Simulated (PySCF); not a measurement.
## Finite-field polarisability of Te²⁺ (tellurium, charge +2)

[Kr] 4d10 5s2 5p2, high-spin 3P determinant. Computed with PySCF 2.14 in aug-cc-pwCVTZ-PP with ECP28MDF, with scalar relativity through the core potential. Frozen: 4s2 4p6 4d10. Energy changes in a uniform field (μhartree):

```csv
axis,F (au),HF,MP2,CCSD,CCSD(T)
x,0.0036,-100.894,-99.101,-99.063,-99.015
x,0.0072,-403.605,-396.436,-396.277,-396.085
y,0.0036,-100.392,-99.048,-99.042,-99.020
y,0.0072,-401.645,-396.273,-396.246,-396.156
```

By symmetry the remaining axis equals y.

**Question.** Derive α along x at CCSD(T) from the two fields.

**Answer.** With ΔE = −αF²/2 − γF⁴/24, α = −(16 ΔE(F) − ΔE(2F))/(6F²) = 15.28 bohr³.

**Question.** And the mean polarisability at each level?

**Answer.** The components xx, yy, zz at CCSD(T) are 15.28, 15.28, 15.28, the third axis being equal by symmetry to one of the two computed. Means: HF 15.52, MP2 15.29, CCSD 15.28, CCSD(T) 15.28 bohr³.
